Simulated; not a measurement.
Cost and result up the ladder for SiMe2(NHMe)2 (C₄H₁₄N₂Si) (21 atoms). The state is a singlet with charge 0. Geometry: PBE-D4/def2-SVP.

```xyz
21

C    -2.029    1.000    0.118
C     0.812    2.052   -0.509
C    -0.409   -1.975   -1.384
C     1.518   -0.807    1.741
N     0.145   -0.637   -1.326
N     0.211   -0.256    1.441
Si   -0.208    0.522   -0.067
H    -2.394    1.497   -0.805
H    -2.191    1.705    0.960
H    -2.663    0.108    0.295
H     0.663    2.849    0.249
H     0.524    2.474   -1.495
H     1.896    1.817   -0.544
H     0.497   -0.285   -2.219
H     0.324   -2.718   -1.773
H    -0.676   -2.299   -0.357
H    -1.332   -2.067   -2.009
H    -0.361   -0.052    2.263
H     1.452   -1.740    2.345
H     2.021   -1.079    0.789
H     2.200   -0.109    2.287
```

The program on 4 threads of Arm Neoverse V1 on a shared host. Times are rough, and most runs start from the orbitals of an earlier one. ωB97M-V/def2-TZVP serves as the yardstick here, not as an exact answer. Differences are given only for rows in sets of like size (and for xTB, whose basis is part of the method), since another set adds its own error. Binding counts from free atoms at the same level (C triplet, N quartet, Si triplet, H doublet; other spins of the atoms weren't run), without zero-point energy or a counterpoise term.

LC-ωPBE has ω = 0.4 bohr⁻¹. Correlated methods freeze 11 core orbitals.

Correlated methods converge slowly with the basis.

| level | functions | wall time |
| --- | --- | --- |
| HF/STO-3G | 53 | 0.3 s |
| PBE-D4/def2-SVP | 172 | 2.6 s |
| LDA (SPW92)/def2-TZVP | 307 | 3.1 s |
| PBE0-D4/def2-SVP | 172 | 3.6 s |
| PBE-D4/def2-TZVP (with forces) | 307 | 5.5 s |
| LC-ωPBE/def2-TZVP | 307 | 6 s |
| MP2/def2-TZVP | 307 | 8 s |
| r2SCAN-D4/def2-TZVP | 307 | 8.5 s |
| PBE0-D4/def2-TZVP | 307 | 9.5 s |
| ωB97M-V/def2-TZVP | 307 | 21 s |

(1) Estimate what each level gives for the binding energy per atom (eV).

Results:

(1) 
```
                         level  binding energy per atom (eV)  difference from ωB97M-V/def2-TZVP (eV)
                     HF/STO-3G                          3.50                                       –
               PBE-D4/def2-SVP                          3.99                                       –
         LDA (SPW92)/def2-TZVP                          4.43                                    0.51
              PBE0-D4/def2-SVP                          3.94                                       –
PBE-D4/def2-TZVP (with forces)                          3.97                                    0.05
             LC-ωPBE/def2-TZVP                          3.90                                   -0.03
                 MP2/def2-TZVP                          3.79                                   -0.13
           r2SCAN-D4/def2-TZVP                          3.90                                   -0.02
             PBE0-D4/def2-TZVP                          3.92                                    0.00
             ωB97M-V/def2-TZVP                          3.92                                    0.00
```
